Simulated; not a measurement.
Reactions of `F[SiH2]C#C[SiH2]Cl`.

Gas-phase electronic energies from the program, PBE0-D4/def2-TZVP geometries. CCSD(T)/CBS is the MP2 limit (def2-TZVPP, def2-QZVPP) plus CCSD(T) − MP2 in def2-TZVPP, frozen cores. This one scheme is used for every species. For Ge outer-core shells are correlated without core-valence functions, which leaves a few kJ/mol of doubt a bond. Scalar relativity is left out up to krypton. Each species was taken in one conformer, which may not be the lowest.

```tsv
reaction	CCSD(T)/CBS(def2) (kcal/mol)
`F[SiH2]C#C[SiH2]Cl` + `BNC` → `BN(C)[SiH2]Cl` + `C#C[SiH2]F`	?
`F[SiH2]C#C[SiH2]Cl` + CH₃OH → `CO[SiH2]Cl` + `C#C[SiH2]F`	-17.0
`F[SiH2]C#C[SiH2]Cl` + `C[NH][GeH2][Cl]` → `C[N]([SiH2]Cl)[GeH2][Cl]` + `C#C[SiH2]F`	-8.6
`F[SiH2]C#C[SiH2]Cl` + `N[SiH3]` → `[SiH3]N[SiH2]Cl` + `C#C[SiH2]F`	-9.4
```

Q: Fill in the missing values. (Best estimate.)

A: Computed: `F[SiH2]C#C[SiH2]Cl` + `BNC` → `BN(C)[SiH2]Cl` + `C#C[SiH2]F`: -3.6 kcal/mol.

Largest T1 diagnostic: 0.012, for `C#C[SiH2]F`.

Wall times of runs on species here: PBE0-D4/def2-TZVP vibrational analysis (9 runs), 15 s to 4.4 min each. They ran on 2 to 4 threads of various Arm Neoverse and Intel Xeon processors (where recorded). Some shared hosts; development build.
